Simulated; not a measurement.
All-electron atom: the rhodium ion Rh5+ in [Kr] 4d(3/2: 3, 5/2: 0) 5s1 (not the ground configuration). Calculated with a radial shooting solver on a logarithmic mesh with Libxc functionals: Dirac Kohn-Sham, relativistic LDA (MacDonald-Vosko exchange, VWN5 correlation), spin-unpolarised, spherical densities, finite nucleus; Fermi nuclear charge, rms radius 4.4945 fm.

X-ray form factor f0, the Fourier transform of the density (f0(0) = 40):

sin(theta)/lambda (1/angstrom),f0 (electrons)
0.05,39.587
0.1,38.425
0.15,36.708
0.2,34.673
0.25,32.526
0.3,30.414
0.4,26.588
0.5,23.448
0.6,20.954
0.8,17.257
1,14.348
1.25,11.256
1.5,8.885
2,6.271

The run behind this took 0.15 s of wall time on one thread (processor not recorded).
